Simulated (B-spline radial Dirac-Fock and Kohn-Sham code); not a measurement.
# Form factor and incoherent scattering function of Rf⁸⁸⁺

System: the Rf⁸⁸⁺ ion, configuration [Ne] 3s2 3p4 (predicted ground configuration).

Input of the calculation (task.json; shells as n, l, electrons):

```json
{"items": [{
  "Z": 104,
  "q": 88,
  "cfg": [[1, 0, 2], [2, 0, 2], [2, 1, 6], [3, 0, 2], [3, 1, 4]],
  "A": 267,
  "rrms": 5.9532,
  "do": ["scatter"],
  "s": [0.0, 0.05, 0.07, 0.08, 0.1, 0.12, 0.15, 0.19, 0.24, 0.3, 0.37, 0.46, 0.57, 0.7, 0.87, 1.08, 1.34, 1.67, 2.07, 2.57, 3.19, 3.96, 4.92],
  "pz": [0, 0.1, 0.2, 0.3, 0.4, 0.5, 0.6, 0.8, 1.0, 1.2, 1.4, 1.6, 1.8, 2.0, 2.5, 3.0, 4.0, 5.0, 7.0, 10.0, 15.0, 20.0, 30.0, 40.0, 60.0, 100.0],
  "hv_scatter": [5000, 8047.8, 10000, 17479.3, 20000, 30000, 100000, 200000]
}]}
```

Launch: `python xray_run.py task.json out`

These are calculated numbers from a radial finite-basis atomic code; the model is Dirac-Fock orbitals of the configuration average with a finite nucleus. f₀ is the Fourier transform of the spherical electron density, S the Waller-Hartree incoherent function, and s = sin θ/λ. The electron scattering factor follows from the Mott-Bethe formula f_e = 0.023934 Å⁻¹·(Z − f₀)/s².

| s (Å⁻¹) | f₀ | S | f_e (Å) |
| --- | --- | --- | --- |
| 0 | 16.000 | 0.000 | – |
| 0.05 | 15.998 | 0.003 | 842.497 |
| 0.07 | 15.996 | 0.005 | 429.856 |
| 0.08 | 15.995 | 0.007 | 329.113 |
| 0.1 | 15.991 | 0.010 | 210.640 |
| 0.12 | 15.988 | 0.015 | 146.284 |
| 0.15 | 15.981 | 0.023 | 93.629 |
| 0.19 | 15.969 | 0.038 | 58.364 |
| 0.24 | 15.951 | 0.060 | 36.586 |
| 0.3 | 15.923 | 0.093 | 23.423 |
| 0.37 | 15.884 | 0.141 | 15.405 |
| 0.46 | 15.821 | 0.217 | 9.974 |
| 0.57 | 15.727 | 0.330 | 6.503 |
| 0.7 | 15.591 | 0.492 | 4.318 |
| 0.87 | 15.376 | 0.744 | 2.802 |
| 1.08 | 15.056 | 1.113 | 1.825 |
| 1.34 | 14.587 | 1.637 | 1.192 |
| 1.67 | 13.901 | 2.374 | 0.773 |
| 2.07 | 12.978 | 3.312 | 0.508 |
| 2.57 | 11.770 | 4.459 | 0.334 |
| 3.19 | 10.326 | 5.738 | 0.220 |
| 3.96 | 8.787 | 7.050 | 0.145 |
| 4.92 | 7.358 | 8.316 | 0.096 |

f₀ starts at the number of electrons, 16, and has fallen to half at s ≈ 4.49 Å⁻¹. The sum of ⟨r²⟩ over the electrons is 0.1160 bohr². For an ion f_e diverges as s goes to zero, because of the net charge.
